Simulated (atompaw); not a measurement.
# Te (Z = 52): PAW (atompaw) pseudisation with LDA (PW92), scalar-relativistic reference atom.

tellurium, PAW, made with atompaw 4.2.0.5 (LDA (PW92), scalar-relativistic). Core [Kr], reference 4d10 5s2 5p3.5 (charge +0.5). Waves: 5s (bound); 5s channel at 1.95 Ry; 5p (bound); 5p channel at 2.05 Ry; 4d (bound); 4d channel at -1.5 Ry. Local part: troulliermartins scheme with l = 3 at 0.5 Ry, radius 1.65 bohr. Core correction: smooth core density matched at 2.35 bohr. Augmentation charge: besselshape compensation charge, radius 2.30 bohr; PAW radius 2.50 bohr; waves and projectors: bloechl.

Question: Does the generator finish with these settings?

Answer: No. atompaw 4.2.0.5 stopped with "atompaw: The overlap operator has at least one negative eigenvalue!": the overlap operator built from these waves and projectors is not positive definite.

Run time: the atompaw run behind this lasted 1.7 s of wall time on one thread (processor not recorded).
